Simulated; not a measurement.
Results of a calculation; reference values are marked as such.
Species: Rf+. Configuration: [Rn] 5f14 6d2 7s1 (not the ground configuration). Level of theory: scalar-relativistic Kohn-Sham, PBEsol, spin-polarised, spherical densities, finite nucleus; open shells are filled with parallel spins first (spin-orbit coupling, left out, can overturn this in heavy ions); Fermi nuclear charge, rms radius 5.95 fm (estimated from 0.836 A^(1/3) + 0.57 fm) (a radial shooting solver on a logarithmic mesh with Libxc functionals).

Normalised radial functions P(r) = r R(r), r in bohr:

r           6p up  7s down
0.001997   0.0108   0.0477
0.002343   0.0138   0.0502
0.002728   0.0173   0.0521
0.003201   0.0220   0.0535
0.003727   0.0275   0.0540
0.004373   0.0346   0.0533
0.005132   0.0434   0.0510
0.005974   0.0534   0.0471
0.007011   0.0661   0.0409
0.008228   0.0809   0.0321
0.009578   0.0970   0.0212
0.01124    0.1157   0.0071
0.01319    0.1356  -0.0094
0.01536    0.1543  -0.0265
0.01802    0.1720  -0.0448
0.02115    0.1845  -0.0613
0.02462    0.1884  -0.0730
0.02889    0.1797  -0.0781
0.0339     0.1535  -0.0727
0.03947    0.1095  -0.0559
0.04632    0.0424  -0.0256
0.05435   -0.0417   0.0147
0.06327   -0.1276   0.0561
0.07425   -0.2072   0.0924
0.08644   -0.2515   0.1086
0.1014    -0.2431   0.0957
0.119     -0.1645   0.0485
0.1386    -0.0299  -0.0202
0.1626     0.1436  -0.0960
0.1908     0.2934  -0.1441
0.2222     0.3539  -0.1383
0.2607     0.2864  -0.0688
0.306      0.0854   0.0456
0.3562    -0.1736   0.1524
0.418     -0.4148   0.2080
0.4905    -0.5136   0.1681
0.5711    -0.4163   0.0451
0.6701    -0.1283  -0.1268
0.7864     0.2613  -0.2708
0.9155     0.6158  -0.3239
1.074      0.8771  -0.2644
1.261      0.9772  -0.0990
1.468      0.9299   0.1163
1.722      0.7751   0.3490
2.005      0.5828   0.5288
2.353      0.3846   0.6420
2.761      0.2241   0.6666
3.215      0.1182   0.6127
3.772      0.0517   0.4945
4.427      0.0189   0.3506
5.154      0.0060   0.2251
6.048      0.0014   0.1244
7.097      0.0003   0.0596
8.262      0.0000   0.0255
9.696      0.0000   0.0087

6p up: eigenvalue -40.797 eV, 4 radial nodes at r = 0.0504, 0.143, 0.322, 0.708 bohr, <r> = 1.47 bohr, 90 % of the charge inside 2.13 bohr. 7s down (empty): eigenvalue -10.524 eV, 6 radial nodes at r = 0.0121, 0.0514, 0.133, 0.288, 0.596, 1.36 bohr, <r> = 3.05 bohr, 90 % of the charge inside 4.41 bohr.

Timing: the run behind this needed 0.29 s of wall time on one thread (processor not recorded).
